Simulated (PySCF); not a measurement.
The PySCF input:
```python
from pyscf import gto, scf, dft, solvent

mol = gto.M(
    atom='''
Si   -0.12932687   -0.03078494    0.34291485
N     1.53036920   -0.29680957    0.06910256
F    -0.91425315   -1.04085817   -0.60880122
F    -0.45330428    1.42789697   -0.21332823
H    -0.71532896   -0.13202087    1.65790659
H     1.91019946   -1.22722159    0.09927055
H     2.21113817    0.38454937    0.35746217
''',
    basis='cc-pvdz',
    verbose=3,
)

mf = dft.RKS(mol)
mf.xc = 'pbe'
mf = mf.ddCOSMO()
mf.with_solvent.eps = 35.688
mf.kernel()
```

Q: What does this run give for the total energy, HOMO-LUMO gap, HOMO energy, Mulliken (on the basis functions themselves) charges in atom order?

A: 
| Item | Value |
|---|---|
| total energy | -545.467860 Ha |
| HOMO-LUMO gap | 6.90 eV |
| HOMO energy | -6.19 eV |
| Mulliken (on the basis functions themselves) charges in atom order | Si1 0.63, N2 -0.21, F3 -0.27, F4 -0.27, H5 -0.10, H6 0.12, H7 0.12 |

Q: Roughly what does it cost on one core?

A: about 13 core-seconds (a rough figure).
